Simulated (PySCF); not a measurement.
# Correlation energy of Po²⁺ (polonium, charge +2)

[Xe] 4f14 5d10 6s2 6p2, high-spin 3P determinant. Calculation: PySCF 2.14, in aug-cc-pVQZ-PP with ECP60MDF; a scalar-relativistic core potential. Frozen: 5s2 5p6 5d10; 4 electrons correlated.

MP2 pair energies summed by pair of shells (mhartree):

```tsv
pair	energy	share (%)
6s-6p	-26.95	62.5
6s-6s	-12.09	28.0
6p-6p	-4.08	9.5
```

Total MP2 correlation energy: -43.12 mhartree.

Same-spin part -7.40 and opposite-spin part -35.72 mhartree; SCS-MP2 scales them by 1/3 and 6/5 to -45.33 mhartree.

Spin-orbit coupling is strong in this species, so the high-spin LS determinant is a model state.
